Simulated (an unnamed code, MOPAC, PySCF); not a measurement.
Si29H35-Cl, neutral singlet in the gas phase. 

Z-matrix (Å, degrees):
```
Si
Si 1 2.3507
Si 2 2.3523 1 108.56
Cl 3 2.1159 2 106.73 1 179.96
Si 1 2.3527 2 108.79 3 -179.95
Si 1 2.3527 2 109.25 3 -60.02
Si 1 2.3527 2 109.26 3 60.12
Si 3 2.3552 4 109.51 2 -123.45
H 8 1.5015 3 111.96 4 49.14
H 8 1.5097 9 108.26 3 118.00
Si 3 2.3553 4 109.51 2 123.57
H 11 1.5015 3 111.99 4 -49.11
H 11 1.5098 12 108.25 3 -117.99
Si 2 2.3570 1 110.51 5 -60.66
H 14 1.5103 2 108.72 1 -179.82
Si 2 2.3570 1 110.51 5 60.75
H 16 1.5103 2 108.71 1 179.76
Si 5 2.3589 1 109.16 2 -179.98
H 18 1.5119 5 108.98 1 179.98
Si 7 2.3590 1 109.05 2 179.64
H 20 1.5119 7 108.92 1 -180.00
Si 6 2.3590 1 109.05 2 -179.59
H 22 1.5119 6 108.92 1 179.96
Si 7 2.3593 1 109.56 2 59.49
H 24 1.5120 7 108.62 1 179.65
Si 6 2.3593 1 109.55 2 -59.44
H 26 1.5120 6 108.62 1 -179.72
Si 6 2.3595 1 109.66 2 60.58
H 28 1.5120 6 108.94 1 179.88
Si 7 2.3595 1 109.65 2 -60.52
H 30 1.5120 7 108.95 1 -179.95
Si 14 2.3597 15 110.38 2 -123.99
H 32 1.5037 14 112.63 15 49.13
H 32 1.5101 33 107.85 12 179.68
Si 16 2.3598 17 110.40 2 124.11
H 35 1.5037 16 112.66 17 -49.10
H 35 1.5101 36 107.85 9 -179.20
Si 5 2.3598 1 109.25 2 59.95
H 38 1.5121 5 108.63 1 179.71
Si 5 2.3598 1 109.24 2 -59.89
H 40 1.5121 5 108.64 1 -179.78
Si 30 2.3598 31 109.83 7 -124.01
H 42 1.5036 30 112.49 31 50.34
H 42 1.5101 43 108.00 30 118.22
Si 24 2.3602 25 109.83 7 123.29
H 45 1.5035 24 112.49 25 -49.90
H 45 1.5105 46 107.84 24 -118.15
Si 26 2.3602 27 109.82 6 -123.22
H 48 1.5035 26 112.47 27 49.93
H 48 1.5105 49 107.84 26 118.16
Si 18 2.3605 19 109.76 5 -123.58
H 51 1.5036 18 112.52 19 50.01
H 51 1.5105 52 107.82 49 -179.30
Si 18 2.3605 19 109.76 5 123.62
H 54 1.5037 18 112.53 19 -50.04
H 54 1.5104 55 107.83 46 179.60
Si 22 2.3605 23 109.76 6 -123.58
H 57 1.5036 22 112.49 23 50.04
H 57 1.5105 58 107.78 43 -179.85
Si 14 2.3606 15 110.23 2 122.80
H 60 1.5035 14 112.59 15 -49.06
H 60 1.5105 61 107.82 38 117.84
Si 16 2.3606 17 110.22 2 -122.67
H 63 1.5036 16 112.57 17 49.09
H 63 1.5104 64 107.83 61 -179.68
```
Charge 0, spin multiplicity 1.

All levels are single points at this geometry (PBE-D3(BJ)/def2-SVP); Pople sets use spherical d functions. Orbital energies aren't observables, and empty levels follow the basis.

| level | HOMO (eV) | LUMO (eV) | gap (eV) | dipole (D) | vertical IE, Delta-SCF (eV) |
|---|---|---|---|---|---|
| B3LYP-D3(BJ)/def2-SVP in the unnamed code | -6.98 | -1.89 | 5.08 | 1.45 | 7.99 |
| CAM-B3LYP-D3(BJ)/def2-SVP in the unnamed code | -8.25 | -0.77 | 7.48 | 1.55 | – |
| HF/STO-3G in PySCF | -6.47 | 7.36 | 13.82 | 3.86 | – |
| AM1 in MOPAC | -9.66 | -1.93 | 7.73 | 1.71 | – |
| PM3 in MOPAC | -8.42 | -2.85 | 5.56 | 1.90 | – |
| PM7 in MOPAC | -9.44 | -0.89 | 8.55 | 2.73 | – |

The unnamed code is a program for electronic structure.
